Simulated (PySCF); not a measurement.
Compound: C3H6GeO.
SMILES with atom numbers: `[CH2:1]=[CH:2][GeH2:3][CH:4]=[O:5]` (hydrogens: H6, H7 on C1; H8 on C2; H9, H10 on Ge3; H11 on C4)

The calculation used PySCF 2.14.0, PBE0-D3(BJ)/def2-SVP geometry optimisation, gas phase.

Question: List the bond lengths, angles and torsions at this level.

Answer: 
```json
{"bond": "C1=C2", "length (bohr)": "2.525"}
{"bond": "C2–Ge3", "length (bohr)": "3.664"}
{"bond": "Ge3–C4", "length (bohr)": "3.790"}
{"bond": "C4=O5", "length (bohr)": "2.270"}
{"bond": "C1–H6", "length (bohr)": "2.071"}
{"bond": "C1–H7", "length (bohr)": "2.071"}
{"bond": "C2–H8", "length (bohr)": "2.073"}
{"bond": "Ge3–H9, Ge3–H10", "length (bohr)": "2.909"}
{"bond": "C4–H11", "length (bohr)": "2.130"}
```

Bonds in one row agree within 0.02 bohr and their mean is given. A selection of angles:
```json
{"angle": "C2–C1–H6", "degrees": "122.0"}
{"angle": "C2–C1–H7", "degrees": "121.9"}
{"angle": "H6–C1–H7", "degrees": "116.1"}
{"angle": "C1–C2–Ge3", "degrees": "123.4"}
{"angle": "C1–C2–H8", "degrees": "119.0"}
{"angle": "Ge3–C2–H8", "degrees": "117.6"}
{"angle": "C2–Ge3–C4", "degrees": "107.8"}
{"angle": "C2–Ge3–H9", "degrees": "111.8"}
{"angle": "C2–Ge3–H10", "degrees": "108.4"}
{"angle": "C4–Ge3–H9", "degrees": "107.8"}
{"angle": "C4–Ge3–H10", "degrees": "109.1"}
{"angle": "H9–Ge3–H10", "degrees": "111.8"}
{"angle": "Ge3–C4–O5", "degrees": "122.7"}
{"angle": "Ge3–C4–H11", "degrees": "117.0"}
{"angle": "O5–C4–H11", "degrees": "120.3"}
```

Dihedral angles: C1–C2–Ge3–C4 -109° (anticlinal); C2–Ge3–C4–O5 -104° (anticlinal). The mirror-image conformer, all signs reversed, is as good.

The C–Ge distances run from 1.939 Å (C2–Ge3, drawn single) to 2.005 Å (Ge3–C4, drawn single), a spread of 0.066 Å. Ge3 (germanium bonded to 2 C and 2 H) is tetrahedral (angles from 107.8° to 111.8°).

Point group: C1 (no symmetry element, even within 0.4 Å). PBE0-D3(BJ)/def2-SVP frequencies: not computed here. One conformer, not necessarily the lowest.

Hardware: one thread, Arm Neoverse V1 (aarch64), shared host with 32 logical CPUs at a one-minute load of 24. Cost: 62 s wall, 0.49 GiB resident at most. This is the geometry optimisation.
